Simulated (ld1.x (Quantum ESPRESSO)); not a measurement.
# Au ultrasoft: all-electron and pseudo phase curves

* Element: Au (Z = 79)
* Generator: ld1.x (Quantum ESPRESSO) 7.5
* Type: ultrasoft
* Functional: revPBE
* Relativity: scalar-relativistic
* Frozen core: [Kr] 4d10 4f14
* Valence charge: 19
* Reference configuration: 5s2 5p6 5d10 6s0.75 6p0.25
* Partial waves: 5s (bound): rcut 1.35, rcutus 1.55 bohr; 6s (bound): rcut 1.35, rcutus 1.55 bohr; 5p (bound): rcut 1.45, rcutus 1.60 bohr; 6p (bound): rcut 1.45, rcutus 1.60 bohr; 5d (bound): rcut 1.60, rcutus 2.20 bohr; 5d channel at -0.2 Ry: rcut 1.60, rcutus 2.20 bohr
* Local potential: all-electron potential smoothed inside 1.85 bohr (lloc = -1)
* Core correction: none
* Augmentation charge: built from norm-conserving waves at rcut, not smoothed further

The phase is arctan(r·u′/u) with u = r·R(r), unwrapped; energies in Ry, scanned from -10 to 5 Ry. A pole is an energy at which the radial function vanishes at the test radius. The pseudo phase is shifted by a multiple of π to meet the all-electron one at the reference energy, and phase errors are pseudo minus all-electron; the curves can meet again beyond the range given. Levels narrower than the energy grid can be missing from the lists of poles. n/a: not evaluated, since a narrow level or a reset projector energy made the automatic matching unsafe.

Problem. For each channel, where are the poles, and over which energies does the pseudopotential scatter like the atom?

Solution.

```csv
channel,radius (bohr),reference energy (Ry),"poles, all-electron","poles, pseudo",unbroken range about the reference energy with phases within 0.05 rad,phase error 1 Ry above the reference energy (rad)
s,2.40,-0.45,"-7.98, 2.39","-4.44, 4.59",n/a,n/a
p,2.40,-0.08,"-4.37, 4.44","-4.46, -1.46",not even at the reference energy,+0.972
d,2.40,-0.55,-0.03,-0.13,not even at the reference energy,-0.019
```

A Bessel basis up to 400 Ry misses an occupied level by 5.41 Ry, so cutoffs and ghosts were not judged. The potential misses its own reference levels by up to 2.7 eV, so it is not fit for use.

Phases in the p channel:

```
E (Ry)  all-electron  pseudo
-10.00         1.433   4.574
 -9.76         1.431   4.572
 -9.52         1.429   4.570
 -9.28         1.427   4.568
 -9.04         1.424   4.565
 -8.80         1.422   4.563
 -8.56         1.419   4.561
 -8.32         1.417   4.558
 -8.08         1.414   4.555
 -7.84         1.411   4.552
 -7.60         1.408   4.549
 -7.36         1.405   4.546
 -7.12         1.401   4.542
 -6.88         1.397   4.538
 -6.64         1.393   4.534
 -6.40         1.388   4.529
 -6.16         1.383   4.523
 -5.92         1.376   4.516
 -5.68         1.369   4.508
 -5.44         1.359   4.497
 -5.20         1.344   4.480
 -4.96         1.319   4.447
 -4.72         1.252   4.304
 -4.48        -0.758   1.596
 -4.24        -1.675   1.437
 -4.00        -1.732   1.401
 -3.76        -1.757   1.381
 -3.52        -1.774   1.366
 -3.28        -1.788   1.353
 -3.04        -1.801   1.340
 -2.80        -1.815   1.327
 -2.56        -1.829   1.312
 -2.32        -1.845   1.295
 -2.08        -1.862   1.273
 -1.84        -1.882   1.237
 -1.60        -1.905   1.086
 -1.36        -1.932  -1.786
 -1.12        -1.965  -1.872
 -0.88        -2.006  -1.914
 -0.64        -2.059  -1.952
 -0.40        -2.129  -1.993
 -0.16        -2.226  -2.042
  0.08        -2.364  -2.102
  0.32        -2.571  -2.179
  0.56        -2.877  -2.280
  0.80        -3.273  -2.419
  1.04        -3.665  -2.610
  1.28        -3.961  -2.869
  1.52        -4.161  -3.186
  1.76        -4.296  -3.511
  2.00        -4.390  -3.786
  2.24        -4.459  -3.992
  2.48        -4.512  -4.140
  2.72        -4.553  -4.249
  2.96        -4.587  -4.330
  3.20        -4.615  -4.392
  3.44        -4.639  -4.441
  3.68        -4.660  -4.480
  3.92        -4.678  -4.512
  4.16        -4.695  -4.540
  4.40        -4.710  -4.563
  4.64        -4.725  -4.583
  4.88        -4.738  -4.600
```

Time and hardware: the run behind this took 4.6 s on one thread (processor not recorded).
